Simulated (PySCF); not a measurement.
Isomers of C8H10N2Si side by side.

PySCF, CAM-B3LYP/def2-SVPD, density fitting, gas phase; each molecule at its own PBE0-D3(BJ)/def2-SVP geometry, one conformer. Singlet excitations by full TDDFT with frozen cores and triplets by Tamm–Dancoff TDDFT. 

Torsions of the conformers computed, which needn't be the lowest (atom-mapped SMILES):
- `[CH:1]#[C:2][c:3]1[cH:4][n:5]([SiH2:6][CH:7]2[CH2:8][CH2:9]2)[cH:10][n:11]1`: C4–N5–Si6–C7 -159°, N5–Si6–C7–C8 -151°
- `[N:1]#[C:2][C:3]1([SiH2:4][n:5]2[cH:6][cH:7][cH:8][cH:9]2)[CH2:10][CH2:11]1`: C2–C3–Si4–N5 70°, C3–Si4–N5–C6 97°
- `[SiH3:1][CH2:2][c:3]1[cH:4][n:5]2[cH:6][cH:7][cH:8][cH:9][c:10]2[n:11]1`: Si1–C2–C3–C4 96°
- `[CH:1]#[C:2][CH2:3][C:4](=[CH2:5])[c:6]1[cH:7][n:8][cH:9][n:10]1[SiH3:11]`: C2–C3–C4–C5 -117°, C3–C4–C6–C7 28°

Reference: `C#Cc1cn([SiH2]C2CC2)cn1`, with HOMO energy -7.60 eV, LUMO energy 0.81 eV, lowest singlet excitation 5.60 eV, lowest triplet excitation 3.79 eV, mean polarisability 131.7 au and dipole moment 4.97 D.

Changes against it:

| molecule | Δ electronic energy (kcal/mol) | Δ HOMO energy (eV) | Δ LUMO energy (eV) | Δ lowest singlet excitation (eV) | Δ lowest triplet excitation (eV) | Δ mean polarisability (au) | Δ dipole moment (D) |
| --- | --- | --- | --- | --- | --- | --- | --- |
| [SiH3]Cc1cn2ccccc2n1 | -48.9 | +0.30 | -0.88 | -1.21 | -0.66 | +7.2 | -1.71 |
| C#CCC(=C)c1cncn1[SiH3] | +4.2 | -0.02 | -0.71 | -0.55 | -0.50 | -1.7 | -1.75 |

Rows whose labels were lost:

```json
{"row": "P", "Δ electronic energy (kcal/mol)": "-5.6", "Δ HOMO energy (eV)": "+0.25", "Δ LUMO energy (eV)": "-1.20", "Δ lowest singlet excitation (eV)": "-1.13", "Δ lowest triplet excitation (eV)": "-0.88", "Δ mean polarisability (au)": "+14.4", "Δ dipole moment (D)": "-1.70"}
{"row": "Q", "Δ electronic energy (kcal/mol)": "-28.2", "Δ HOMO energy (eV)": "-0.03", "Δ LUMO energy (eV)": "+0.10", "Δ lowest singlet excitation (eV)": "+0.34", "Δ lowest triplet excitation (eV)": "+0.32", "Δ mean polarisability (au)": "-9.3", "Δ dipole moment (D)": "-0.50"}
```

Question: Which row belongs to which of `N#CC1([SiH2]n2cccc2)CC1` and `C=C(C)C#Cc1nccn1[SiH3]`?

Answer: P = `C=C(C)C#Cc1nccn1[SiH3]` and Q = `N#CC1([SiH2]n2cccc2)CC1`. P and Q are told apart most clearly by the mean polarisability (+14.4 against -9.3 au).

Question: Which row has the smallest HOMO–LUMO gap and which the largest, and does the HOMO or the LUMO shift more there?

Answer: Smallest, counted from the reference: P, -1.45 eV (HOMO +0.25, LUMO -1.20), the larger shift being that of the LUMO. Largest: Q, +0.13 eV (HOMO -0.03, LUMO +0.10), the larger shift being that of the LUMO.

Run times: 5 timed runs behind this (TDDFT CAM-B3LYP/def2-SVPD; inputs of 21 atoms) took 2 to 5.1 min of wall time each (median 2.3 min), on one thread of Arm Neoverse N1 or Arm Neoverse V2. The hosts were shared with other jobs.
